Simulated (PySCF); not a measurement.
In(Cl)2(Me)(OH2) (CH5Cl2InO), SMILES O.[CH3][In]([Cl])[Cl] (of its parts, which are bonded in the computed structure), neutral, multiplicity 1.

Geometry optimised at B3LYP-D3(BJ)/def2-SVP. The structure was generated by enumeration; whether it is a known compound was not checked. The def2 effective core potentials stand for the cores of In; spin–orbit coupling is left out.

All values below come from PySCF with ωB97X/def2-TZVP.

Isolated molecule, no solvent.

Q: Estimate the frontier levels, gap, dipole moment and polarisability. (The exact figures need the calculation; the answer reports its results.)

A: 
```
Property                                                                                                          Value
---------------------------------------------------------------------------------------------  ------------------------
highest occupied level                                                                                        -10.63 eV
lowest empty level                                                                                              0.66 eV
orbital gap                                                                                                    11.29 eV
dipole moment                                                                                                    3.03 D
quadrupole, principal values (traceless, Buckingham form, about the centre of nuclear charge)  -11.69, -3.91, 15.61 D·Å
mean static polarisability                                                                        78.5 bohr³ (11.63 Å³)
polarisability, principal values                                                                 62.8, 84.1, 88.5 bohr³
```
